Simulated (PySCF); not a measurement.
**How methods differ on the ionisation energy of Rn⁺**

Rn⁺ [Xe] 4f14 5d10 6s2 6p5 (2P) → Rn²⁺ [Xe] 4f14 5d10 6s2 6p4 (3P), as a difference of total energies. Calculation: PySCF 2.14, in def2-QZVPPD with the def2 core potential (60 electrons); a scalar-relativistic core potential. Correlated levels: valence: 5s2 5p6 5d10 frozen; valence and next inner shell: nothing frozen outside the core potential. The calculations carry no spin-orbit coupling.

```tsv
method	ionisation energy (eV)
UHF	18.832
LDA	20.160
PBE	19.817
PBE0	19.856
r2SCAN	19.812
wB97X	19.927
r2SCAN0	19.854
TPSSh	19.837
PW91	19.895
MP2 (valence)	19.633
SCS-MP2 (valence)	19.656
MP2 (valence and next inner shell)	19.858
SCS-MP2 (valence and next inner shell)	19.809
```

Task: How much does correlation contribute at MP2 (valence and next inner shell)?

Result: 19.858 − (18.832) = 1.026 eV, measured against UHF.

Spin-orbit coupling is strong in these open shells (close to jj coupling). The scalar numbers leave it out and a first-order estimate fails, so it can dominate the gap to the real levels.

Errors of the correlated levels include the incompleteness of this basis and the frozen core.

For comparison: 18.99 ± 0.06 eV (theoretical estimate listed by NIST; NIST Atomic Spectra Database, ionization energies).
